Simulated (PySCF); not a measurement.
In(Cl)2(Me)(NH3) (CH6Cl2InN), SMILES N.[CH3][In]([Cl])[Cl] (of its parts, which are bonded in the computed structure), neutral, multiplicity 1.

Geometry: B3LYP-D3(BJ)/def2-SVP. The structure was generated by enumeration; whether it is a known compound was not checked. The def2 effective core potentials stand for the cores of In; spin–orbit coupling is left out.

Vertical ionisation energy (IE) and electron affinity (EA) in eV. Rows of orbital energies are one-electron estimates. Where ΔSCF, EOM or ADC give a negative EA the extra electron is unbound and the value depends on the basis.

| level | IE | EA |
|---|---|---|
| −ε(HOMO), −ε(LUMO), CAM-B3LYP/def2-TZVP (PySCF) | [?] | [?] |
| −ε(HOMO), −ε(LUMO), PBE/def2-TZVP (PySCF) | 6.63 | 1.77 |

Question: Some entries are withheld; supply them. (Estimate from the structure and the level; the computed values follow.)

Answer: 
- −ε(HOMO), −ε(LUMO), CAM-B3LYP/def2-TZVP (PySCF), IE: 9.21
- −ε(HOMO), −ε(LUMO), CAM-B3LYP/def2-TZVP (PySCF), EA: -0.01
